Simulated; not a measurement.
Question: The table gives one normalised radial function P(r) = r R(r) of Cf0.5+ in [Rn] 5f(up 5, down 5) 7s(up 1, down 0.5) (r in bohr). Calculated with a radial shooting solver on a logarithmic mesh with Libxc functionals: scalar-relativistic Kohn-Sham, PBE, spin-polarised, spherical densities, finite nucleus; Fermi nuclear charge, rms radius 5.84 fm (estimated from 0.836 A^(1/3) + 0.57 fm).

r          P
0.0005125   0.0166
0.0006014   0.0184
0.0007058   0.0203
0.0008282   0.0224
0.0009719   0.0246
0.001141    0.0270
0.001338    0.0294
0.001571    0.0319
0.001843    0.0344
0.002163    0.0369
0.002538    0.0391
0.002979    0.0411
0.003496    0.0425
0.004102    0.0433
0.004814    0.0432
0.005649    0.0418
0.00663     0.0390
0.00778     0.0343
0.00913     0.0274
0.01071     0.0183
0.01257     0.0068
0.01475    -0.0067
0.01731    -0.0217
0.02032    -0.0369
0.02384    -0.0506
0.02798    -0.0606
0.03284    -0.0640
0.03853    -0.0584
0.04522    -0.0420
0.05307    -0.0150
0.06227     0.0195
0.07308     0.0550
0.08508     0.0808
0.09984     0.0893
0.1172      0.0708
0.1375      0.0248
0.1613     -0.0381
0.1893     -0.0962
0.2222     -0.1233
0.2607     -0.0999
0.306      -0.0264
0.3591      0.0723
0.4214      0.1529
0.4945      0.1727
0.5803      0.1121
0.681      -0.0129
0.7991     -0.1541
0.9378     -0.2537
1.101      -0.2696
1.291      -0.1898
1.516      -0.0334
1.779       0.1611
2.087       0.3493
2.449       0.4947
2.874       0.5758
3.373       0.5869
3.958       0.5347
4.645       0.4366
5.451       0.3188
6.397       0.2068
7.507       0.1173
8.809       0.0570
10.34       0.0232
12.13       0.0078

Which n and l does it have? It may be an empty orbital.

Answer: n = 7, l = 0: the number of nodes gives n - l - 1 = 6, the rise at small r (about r^(l+1), flatter next to the nucleus through relativity) gives l, and the extent must fit the shell. The curve is that of 7s down; the table hardly tells the two spins apart. 7s down: eigenvalue -6.385 eV, 6 radial nodes at r = 0.0137, 0.0570, 0.147, 0.320, 0.671, 1.56 bohr, <r> = 3.75 bohr, 90 % of the charge inside 5.51 bohr.

Timing: the calculation behind this needed 0.47 s of wall time on one thread (processor not recorded).
